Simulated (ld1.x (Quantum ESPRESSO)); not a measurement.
**sulfur: PAW pseudisation with LDA (PZ), non-relativistic reference atom.**

* Element: sulfur
* Generator: ld1.x (Quantum ESPRESSO) 7.5
* Type: PAW
* Functional: LDA (PZ)
* Relativity: non-relativistic
* Frozen core: [He]
* Valence charge: 14
* Reference configuration: 2s2 2p6 3s2 3p4
* Partial waves: 2s (bound): rcut 0.65, rcutus 0.70 bohr; 3s (bound): rcut 0.65, rcutus 0.70 bohr; 2p (bound): rc 0.65 bohr; 3p (bound): rc 0.65 bohr
* Local potential: all-electron potential smoothed inside 0.65 bohr (lloc = -1)
* Core correction: a·sin(br)/r model core, default radius (ld1.x builds one for every PAW set, though the input has nlcc=.false.)
* Augmentation charge: BESSEL, radius 0.65 bohr

All-electron outer shells of the reference configuration (LDA (PZ), non-relativistic, ld1.x):

| shell | level (eV) | outermost node (bohr) | outermost maximum (bohr) |
| --- | --- | --- | --- |
| 1s | -2388.91 | – | 0.06 |
| 2s | -209.52 | 0.13 | 0.39 |
| 2p | -156.50 | – | 0.33 |
| 3s | -17.17 | 0.60 | 1.40 |
| 3p | -7.12 | 0.58 | 1.59 |

Q: Does this generation succeed?

A: No. ld1.x (Quantum ESPRESSO) 7.5 stopped with "invmat: error in DGETRF": a PAW channel has rcut = rcutus, so it is not pseudised and its block of the matrix B = ⟨φ|χ⟩ is zero.

Cost: the run behind this lasted 0.58 s of wall time on one thread (processor not recorded).
